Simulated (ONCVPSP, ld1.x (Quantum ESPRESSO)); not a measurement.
## Pseudopotentials across the periodic table

Generated with ld1.x 7.5 (TM, RRKJ, ultrasoft, PAW), atompaw 4.2 or ONCVPSP 4.0.1. The cutoff is in Ry: for ld1.x and atompaw files where the sum of valence levels is converged to 10 mRy in a Bessel basis, for ONCV files where the hardest occupied wave has 1 mHa per electron of residual kinetic energy. The error is the largest all-electron minus pseudo excitation energy over each file’s own test configurations (ionisations up to +4, promotions, holes and added fractions of an electron), all of which were solved. The labels leave out finer settings (local radius, basis sizes, second energies), which also bear on the numbers. Spin-polarised tests are not counted. The rows are a selection from randomly drawn settings: files with unsolved tests, undetermined cutoffs or missed reference levels are left out.

```csv
element,potential,cutoff (Ry),largest error (meV),bound ghosts
Sc,"ONCV, PBEsol, scalar-relativistic, rc 2.80/3.65/2.15 (spd), local smoothed, core correction yes, reference 3d1 4s1 4p1, qcut 2.6/1.8/8.3, projectors 2/2/2",44,+232,none
Fe,"ONCV, PBEsol, scalar-relativistic, rc 1.50/1.25/1.80 (spd), local smoothed, core correction no, reference 3s2 3p6 3d6 4s2, qcut 10.3/9.4/7, projectors 2/2/2",64,-367,none
Rh,"RRKJ, PBEsol, scalar-relativistic, rc 1.30/1.65/1.25/1.35 (spdf), local s, core correction no, reference 4s2 4p6 4d7 5s0 5p0",100,+588,none
Re,"TM, LDA (PZ), scalar-relativistic, rc 2.80/2.50/1.75 (spd), local s, core correction yes, reference 5d5 6s2 6p0",35,-173,none
Os,"ONCV, PBE, scalar-relativistic, rc 1.75/1.50/1.50 (spd), local smoothed, core correction yes, reference 5s2 5p6 5d6 6s2, qcut 8.8/9.7/7.6, projectors 3/1/2",62,-9.4,none
At,"ONCV, LDA (Perdew-Zunger), scalar-relativistic, rc 1.75/1.95 (sp), local smoothed, core correction no, reference 6s2 6p5, qcut 3.5/3.8, projectors 2/2",50,+106,none
```

Q: Fill in the row for Mn: ONCV, LDA (Perdew-Zunger), scalar-relativistic, rc 1.30/1.35/1.80 (spd), local smoothed, core correction yes, reference 3s2 3p6 3d5 4s0.5, qcut 8.3/10.9/8.3, projectors 2/2/2.

A: cutoff 61 Ry, largest error +5.5 meV, bound ghosts: none.

Q: Fill in the row for U: ONCV, revPBE, scalar-relativistic, rc 2.10/1.95/3.35/1.80 (spdf), local smoothed, core correction no, reference 5f3 6s2 6p6 6d1, qcut 4.9/4/3.9/8.9, projectors 1/2/3/1.

A: cutoff 82 Ry, largest error +235 meV, bound ghosts: none.

Q: Fill in the row for Ag: TM, PBEsol, fully relativistic, rc 2.30/3.55/1.80 (spd), local s, core correction yes, reference 4d10 5s0.75 5p0.25.

A: cutoff 60 Ry, largest error -1869 meV, bound ghosts: none.

Cost: 9 timed runs behind this took 2.5 to 4.8 s of wall time each (median 3.2 s), on one thread (processor not recorded).
